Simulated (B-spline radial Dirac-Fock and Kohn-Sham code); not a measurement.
Dipole and non-dipole photoemission parameters of Es 6p3/2

System: the free einsteinium atom, [Rn] 5f11 7s2; threshold 24.83 eV (orbital energy of the model). Calculated with an atomic code on a B-spline grid, using Dirac-Hartree-Slater photoionisation with a Latter tail; cross sections with all multipoles, angular parameters from the dipole term and its interference with E2.

For linearly polarised light dσ/dΩ = σ/(4π) [1 + β P₂(cos θ) + (δ + γ cos²θ) sin θ cos φ], with θ from the polarisation vector and φ the angle between the beam and the projection of the electron momentum on the plane normal to the polarisation.

| hν (eV) | σ (kb) | β | γ | δ |
| --- | --- | --- | --- | --- |
| 55.9 | 1500 | 1.874 | 0.164 | -0.006 |
| 80 | 505 | 1.248 | 0.319 | -0.024 |
| 145 | 135 | -0.124 | 0.144 | -0.009 |
| 150 | 128 | -0.169 | 0.123 | -0.006 |
| 298 | 49.9 | -0.141 | -0.065 | 0.045 |
| 312 | 47.2 | -0.101 | -0.058 | 0.046 |
| 400 | 35.0 | 0.135 | 0.010 | 0.050 |
| 444 | 30.8 | 0.240 | 0.050 | 0.049 |
| 796 | 14.5 | 0.776 | 0.281 | 0.028 |
| 811 | 14.1 | 0.791 | 0.286 | 0.027 |
| 910 | 12.0 | 0.880 | 0.317 | 0.022 |
| 942 | 11.4 | 0.906 | 0.325 | 0.020 |
| 1130 | ? | ? | ? | ? |
| 1200 | 8.04 | 1.074 | 0.354 | 0.009 |
| 1253.6 | 7.53 | 1.101 | 0.354 | 0.007 |
| 1410 | 6.30 | 1.172 | 0.348 | 0.002 |
| 1486.9 | 5.81 | 1.203 | 0.342 | 0.001 |
| 1550 | 5.44 | 1.226 | 0.336 | -0.001 |
| 2000 | 3.63 | 1.355 | 0.274 | -0.007 |
| 2630 | 2.29 | 1.471 | 0.172 | -0.009 |
| 2840 | 2.00 | 1.500 | 0.141 | -0.009 |
| 4640 | 0.820 | 1.649 | -0.030 | 0.000 |
| 5410 | 0.612 | 1.684 | -0.050 | 0.005 |
| 6000 | 0.500 | 1.704 | -0.050 | 0.009 |
| 7700 | 0.302 | 1.745 | 0.009 | 0.018 |
| 8480 | 0.246 | 1.757 | 0.057 | 0.021 |
| 9251.7 | 0.205 | 1.766 | 0.113 | 0.025 |
| 9680 | 0.186 | 1.770 | 0.147 | 0.026 |
| 11500 | 0.127 | 1.782 | 0.306 | 0.032 |

Problem. Give the values at 1130 eV.

Solution. σ = 8.79 kb, β = 1.034, γ = 0.351, δ = 0.012.
